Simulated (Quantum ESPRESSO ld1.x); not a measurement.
The mendelevium ion Md10+, 91 electrons, occupied as [Rn] 5f5. Method: Dirac Kohn-Sham, relativistic LDA (MacDonald-Vosko exchange, VWN5 correlation), spin-unpolarised, spherical densities, point nucleus; open shells fill j = l - 1/2 first; computed with ld1.x of Quantum ESPRESSO 7.5.

X-ray form factor f0, the Fourier transform of the density (f0(0) = 91):

sin(theta)/lambda (1/angstrom),f0 (electrons)
0.05,90.441
0.1,88.817
0.15,86.279
0.2,83.046
0.25,79.368
0.3,75.483
0.4,67.841
0.5,61.074
0.6,55.387
0.8,46.521
1,39.788
1.25,33.313
1.5,28.251
2,20.728

The calculation behind this took 0.99 s (wall time) on one thread of Intel Xeon at 2.6 GHz. The host was shared, so the time is rough.
